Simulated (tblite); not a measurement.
Compound: C2H12Si4 (charge +1 and doublet state).
SMILES with atom numbers: `[CH2+:1][CH:2][SiH2:3][SiH2:4][SiH2:5][SiH3:6]` (hydrogens: H7, H8 on C1; H9 on C2; H10, H11 on Si3; H12, H13 on Si4; H14, H15 on Si5; H16, H17, H18 on Si6)

A start from a force field or distance geometry was refined with GFN2-xTB geometry optimisation, gas phase in tblite 0.8.0. Values at the start:

```csv
coordinate,start
C1–C2,1.507 Å
C1–H7,1.071 Å
C1–H8,1.087 Å
C2–Si3,1.869 Å
C2–H9,1.096 Å
Si3–Si4,2.233 Å
Si3–H10,1.467 Å
Si4–Si5,2.252 Å
Si4–H12,1.459 Å
Si5–Si6,2.244 Å
Si5–H14,1.469 Å
Si6–H16,1.479 Å
C1–C2–Si3,111.4°
C2–Si3–Si4,112.2°
Si3–Si4–Si5,112.3°
Si4–Si5–Si6,105.6°
```

How do these coordinates change at the GFN2-xTB level?

```json
{"coordinate": "Si3–Si4", "GFN2-xTB (Å or °)": "2.426", "change": "+0.193"}
{"coordinate": "C1–C2", "GFN2-xTB (Å or °)": "1.328", "change": "-0.179"}
{"coordinate": "Si4–Si5", "GFN2-xTB (Å or °)": "2.395", "change": "+0.143"}
{"coordinate": "Si5–Si6", "GFN2-xTB (Å or °)": "2.374", "change": "+0.130"}
{"coordinate": "Si6–H16", "GFN2-xTB (Å or °)": "1.459", "change": "-0.020"}
{"coordinate": "C2–H9", "GFN2-xTB (Å or °)": "1.084", "change": "-0.012"}
{"coordinate": "C1–H8", "GFN2-xTB (Å or °)": "1.079", "change": "-0.008"}
{"coordinate": "C1–H7", "GFN2-xTB (Å or °)": "1.078", "change": "+0.007"}
{"coordinate": "Si4–H12", "GFN2-xTB (Å or °)": "1.466", "change": "+0.007"}
{"coordinate": "C2–Si3", "GFN2-xTB (Å or °)": "1.875", "change": "+0.006"}
{"coordinate": "Si3–H10", "GFN2-xTB (Å or °)": "1.461", "change": "-0.006"}
{"coordinate": "Si5–H14", "GFN2-xTB (Å or °)": "1.468", "change": "-0.001"}
{"coordinate": "C1–C2–Si3", "GFN2-xTB (Å or °)": "124.4", "change": "+13.0"}
{"coordinate": "C2–Si3–Si4", "GFN2-xTB (Å or °)": "103.3", "change": "-8.9"}
{"coordinate": "Si3–Si4–Si5", "GFN2-xTB (Å or °)": "105.1", "change": "-7.2"}
{"coordinate": "Si4–Si5–Si6", "GFN2-xTB (Å or °)": "108.2", "change": "+2.6"}
```

The energy falls by 314.9 kJ/mol over 260 L-BFGS steps, the largest force on an atom goes from 3.50 to 0.009 eV/Å, and the atoms move by 0.977 Å rms after alignment. The bond that changes most is Si3–Si4 (ends: silicon bonded to C, Si and 2 H; silicon bonded to 2 Si and 2 H), which lengthens by 0.193 Å. Bonds longer at the end by more than 0.005 Å: 6 of 17; shorter: 8. Among the dihedrals that turn most is H7–C1–C2–Si3, from -119° to 2°. Rotational constants go from 2751, 593.9, 546.2 to 3280, 495.6, 485.5 MHz.

Hardware: one thread, Arm Neoverse V1 (aarch64), shared host. Cost: 2.6 s of wall time.

Its lowest GFN2-xTB frequency is 10 cm⁻¹, too small to tell a flat minimum from a shallow saddle. 3 starts were optimised and ended at 0.00, 0.01 and 1.19 kcal/mol (GFN2-xTB); the lowest of these is shown.

One conformer stands for the species.

These are computed values.
